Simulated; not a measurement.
Reactions of `[CH3][GaH][O][InH2]`.

Gas-phase electronic energies from the program, PBE0-D4/def2-TZVP geometries. CCSD(T)/CBS adds triple-zeta CCSD(T) − MP2 to the extrapolated MP2 energy (def2 sets, frozen cores). This one scheme is used for every species. Functionals use def2-TZVPP. B3LYP here is the variant with VWN-RPA as its local correlation; programs differ in this. Elements past krypton have def2 core potentials. For Ga, In outer-core shells are correlated without core-valence functions, which leaves a few kJ/mol of doubt a bond. Scalar relativity is left out up to krypton. Each species was taken in one conformer, which may not be the lowest.

```tsv
reaction	CCSD(T)/CBS(def2) (kcal/mol)
`[CH3][GaH][O][InH2]` + BH₃ → `[BH2][GaH][CH3]` + `[OH][InH2]`	20.9
`[CH3][GaH][O][InH2]` + `CSCF` → `FC[S][InH2]` + `C[O][GaH][CH3]`	?
`[CH3][GaH][O][InH2]` → `[CH3][In]([OH])[GaH2]`	4.8
`[CH3][GaH][O][InH2]` + `CCC` → `C[CH2][GaH][CH3]` + `C[O][InH2]`	37.9
```

(1) Fill in the missing values. (Best estimate.)

Largest T1 diagnostic: 0.017, for `[OH][InH2]`.

Results:

(1) The program gave: `[CH3][GaH][O][InH2]` + `CSCF` → `FC[S][InH2]` + `C[O][GaH][CH3]`: +2.0 kcal/mol.

Wall times of runs on species here: PBE0-D4/def2-TZVP vibrational analysis (11 runs), 3.5 s to 2.8 min each. They ran on 2 to 4 threads of various AMD EPYC, Arm Neoverse and Intel Xeon processors (where recorded), plus one NVIDIA H100 GPU for one of the runs. Some shared hosts and GPUs; development build.
